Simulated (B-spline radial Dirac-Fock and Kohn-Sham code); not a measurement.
X-ray scattering factor of Fr⁸²⁺

System: francium as Fr⁸²⁺, [He] 2s2 2p1.

Input file task.json (cfg lists n, l and occupation; rrms is the nuclear radius in fm):

```json
{"items": [{
  "Z": 87,
  "q": 82,
  "cfg": [[1, 0, 2], [2, 0, 2], [2, 1, 1]],
  "A": 223,
  "rrms": 5.6951,
  "do": ["scatter"],
  "s": [0.0, 0.1, 0.12, 0.14, 0.16, 0.19, 0.23, 0.27, 0.32, 0.39, 0.46, 0.54, 0.64, 0.76, 0.9, 1.07, 1.27, 1.51, 1.79, 2.12, 2.51, 2.98, 3.53],
  "pz": [0, 0.1, 0.2, 0.3, 0.4, 0.5, 0.6, 0.8, 1.0, 1.2, 1.4, 1.6, 1.8, 2.0, 2.5, 3.0, 4.0, 5.0, 7.0, 10.0, 15.0, 20.0, 30.0, 40.0, 60.0, 100.0],
  "hv_scatter": [17479.3, 20000, 30000, 50000, 100000, 200000, 500000, 1000000]
}]}
```

Launch: `python xray_run.py task.json out`

Model: Dirac-Fock densities. Program: a radial atomic solver. f₀ is the Fourier transform of the spherical electron density, S the Waller-Hartree incoherent function, and s = sin θ/λ. The electron scattering factor follows from the Mott-Bethe formula f_e = 0.023934 Å⁻¹·(Z − f₀)/s².

```csv
s (Å⁻¹),f₀,S,f_e (Å)
0,5.000,0.000,–
0.1,4.999,0.002,196.261
0.12,4.999,0.002,136.293
0.14,4.998,0.003,100.134
0.16,4.998,0.004,76.666
0.19,4.997,0.006,54.368
0.23,4.995,0.008,37.102
0.27,4.993,0.011,26.924
0.32,4.990,0.016,19.168
0.39,4.986,0.024,12.905
0.46,4.980,0.033,9.277
0.54,4.973,0.045,6.733
0.64,4.962,0.063,4.794
0.76,4.947,0.089,3.400
0.9,4.925,0.123,2.425
1.07,4.895,0.173,1.716
1.27,4.853,0.241,1.219
1.51,4.795,0.334,0.863
1.79,4.716,0.459,0.615
2.12,4.609,0.624,0.439
2.51,4.466,0.837,0.314
2.98,4.275,1.109,0.223
3.53,4.033,1.435,0.159
```

f₀ starts at the number of electrons, 5. The sum of ⟨r²⟩ over the electrons is 0.01264 bohr². For an ion f_e diverges as s goes to zero, because of the net charge.

Values without a named source are computed, but for edge energies of neutral atoms, which are taken from tables.
